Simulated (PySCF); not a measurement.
CH6O2Si3, SMILES [Si@@H]1([SiH3])[SiH2]OC1=O.

Coordinates come from a B3LYP-D3(BJ)/def2-SVP optimisation. The structure was generated by enumeration; whether it is a known compound was not checked.

Two levels are set side by side: TDDFT-PBE/def2-SVPD (PySCF) and TDDFT-B3LYP/def2-SVPD (PySCF). Vertical, same geometry. The lowest singlet is HOMO→LUMO 98 % with PBE and HOMO→LUMO 95 % with the other functional; states are paired by order. Differences are taken from unrounded values.

| quantity | TDDFT-B3LYP |
|---|---|
| lowest singlet excitation (eV) | 4.57 |
| lowest triplet excitation (TDA) (eV) | 4.00 |
| first bright state (f over 0.05) (eV) | 5.80 |
| its oscillator strength | 0.05 |

**Question.** What does TDDFT-PBE give, and how far is it from TDDFT-B3LYP? (Estimate from the structure and the level; the computed values follow.)

**Answer.** 
```csv
quantity,TDDFT-PBE,TDDFT-PBE minus TDDFT-B3LYP
lowest singlet excitation (eV),4.32,-0.26
lowest triplet excitation (TDA) (eV),3.79,-0.21
first bright state (f over 0.05) (eV),5.67,-0.12
its oscillator strength,0.06,0.01
```

A lower first singlet is the usual sign of a functional without exact exchange. Differences between two approximate levels are no errors against the true value.

Rough cost on one machine, each run with all the roots and properties that it gave: TDDFT-B3LYP against TDDFT-PBE about 3 times.
